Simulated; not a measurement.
Start from `C[N](C)[Mg][SH]` and change one atom or group to get `CN(C)[SiH2]S`.

PBE0-D4/def2-TZVP geometries, multiplicity 1. Each molecule was computed in one conformer, which needn't be the lowest.

```csv
property,`C[N](C)[Mg][SH]`
HOMO–LUMO gap (PBE0/def2-TZVPP) / eV,4.45
LUMO energy (B3LYP/def2-TZVPP) / eV,-1.43
LUMO energy (PBE0/def2-TZVPP) / eV,-1.17
HOMO energy (B3LYP/def2-TZVPP) / eV,-5.44
LUMO energy (ωB97M-V/def2-TZVPP) / eV,0.16
size of the dipole moment (B3LYP/def2-TZVPP) / D,1.34
```

Question: Give the same properties after the change, and the shifts. (An estimate is asked.)

Answer: The calculation gave: 
```
                                        property  `CN(C)[SiH2]S`  shift
            HOMO–LUMO gap (PBE0/def2-TZVPP) / eV            6.96   2.51
             LUMO energy (B3LYP/def2-TZVPP) / eV            0.11   1.54
              LUMO energy (PBE0/def2-TZVPP) / eV            0.39   1.56
             HOMO energy (B3LYP/def2-TZVPP) / eV           -6.36  -0.92
           LUMO energy (ωB97M-V/def2-TZVPP) / eV            2.02   1.86
size of the dipole moment (B3LYP/def2-TZVPP) / D            1.93   0.59
```

With PBE0 the HOMO falls by 0.95 eV and the LUMO rises by 1.56 eV, so the gap widens by about 2.51 eV. PBE moves the HOMO by -0.90 eV and ωB97M-V by -0.89 eV. Dipoles are sizes alone; their direction can turn.

B3LYP here is the variant with VWN-RPA as its local correlation; programs differ in this.

Positive LUMOs are unbound, so they and the gaps depend on the basis.

Wall-clock times of runs on species here (12 to 14 atoms): PBE0-D4/def2-TZVPP single point (2 runs), 2.7 to 4 s each; B97M-V/def2-TZVPP single point, 8 s; wB97M-V/def2-TZVPP single point (2 runs), 9.5 to 16 s each; PBE0-D4/def2-TZVP relaxation (2 runs), 20 to 31 s each; PBE0-D4/def2-TZVP vibrational analysis, 2.7 min. They ran on 4 threads of Arm Neoverse V2 (where recorded). Some hosts were shared, and the program was a development build.
